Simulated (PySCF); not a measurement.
FK, singlet, at a GFN2-xTB geometry (such geometries of metal compounds can be far from the true shape). Base run: TPSS/6-31G** (PySCF).

Input for PySCF:
```python
from pyscf import gto, scf, dft

mol = gto.M(
    atom='''
K    -0.00000000   -0.00000000   -0.64992819
F     0.00000000    0.00000000    1.37207062
''',
    basis='6-31g**',
    verbose=4,
)

mf = dft.RKS(mol)
mf.xc = 'tpss'
mf.kernel()
mf.analyze()
```

Variants of this job, named by their change:

```json
[
 {"change": "base", "ΔE vs base (kcal/mol)": "0.000", "<S^2>": "0.000", "SCF cycles": "9", "outcome": "converged"},
 {"change": "charge = 0; multiplicity = 5", "ΔE vs base (kcal/mol)": "438.9", "<S^2>": "6.002", "SCF cycles": "13", "outcome": "converged"},
 {"change": "charge = -1; multiplicity = 2; reference = restricted open-shell", "ΔE vs base (kcal/mol)": "-4.59", "<S^2>": "0.750", "SCF cycles": "14", "outcome": "converged"},
 {"change": "charge = 0; multiplicity = 3", "ΔE vs base (kcal/mol)": "(withheld)", "<S^2>": "(withheld)", "SCF cycles": "8", "outcome": "converged"},
 {"change": "charge = 1; multiplicity = 2", "ΔE vs base (kcal/mol)": "207.4", "<S^2>": "0.751", "SCF cycles": "8", "outcome": "converged"},
 {"change": "reference = unrestricted", "ΔE vs base (kcal/mol)": "0.000", "<S^2>": "0.000", "SCF cycles": "9", "outcome": "converged"},
 {"change": "charge = 1; multiplicity = 4; reference = restricted open-shell", "ΔE vs base (kcal/mol)": "-", "<S^2>": "-", "SCF cycles": "50", "outcome": "not converged"},
 {"change": "charge = 1; multiplicity = 2; reference = restricted open-shell", "ΔE vs base (kcal/mol)": "-", "<S^2>": "-", "SCF cycles": "50", "outcome": "not converged"},
 {"change": "charge = 0; multiplicity = 5; reference = restricted open-shell", "ΔE vs base (kcal/mol)": "-", "<S^2>": "-", "SCF cycles": "50", "outcome": "not converged"},
 {"change": "charge = 2; multiplicity = 1", "ΔE vs base (kcal/mol)": "-", "<S^2>": "-", "SCF cycles": "50", "outcome": "not converged"},
 {"change": "charge = 1; multiplicity = 4", "ΔE vs base (kcal/mol)": "(withheld)", "<S^2>": "(withheld)", "SCF cycles": "9", "outcome": "converged"},
 {"change": "charge = -1; multiplicity = 2", "ΔE vs base (kcal/mol)": "-4.59", "<S^2>": "0.750", "SCF cycles": "15", "outcome": "converged"}
]
```

Task: Some entries are withheld; supply them.

Result: 
- charge = 0; multiplicity = 3, ΔE vs base (kcal/mol): 113.5
- charge = 0; multiplicity = 3, <S^2>: 2.001
- charge = 1; multiplicity = 4, ΔE vs base (kcal/mol): 522.6
- charge = 1; multiplicity = 4, <S^2>: 3.752

Open shells are given as the SCF converged; they aren't shown to be the lowest states, and a large step between rows can be another state.

All states are at the same geometry, so the differences are vertical. Another spin state of an ion may lie lower. Anions depend strongly on diffuse functions, and one that lies above the neutral species isn't bound at this level. A row whose <S^2> is well above S(S+1) is a mixture of spin states.
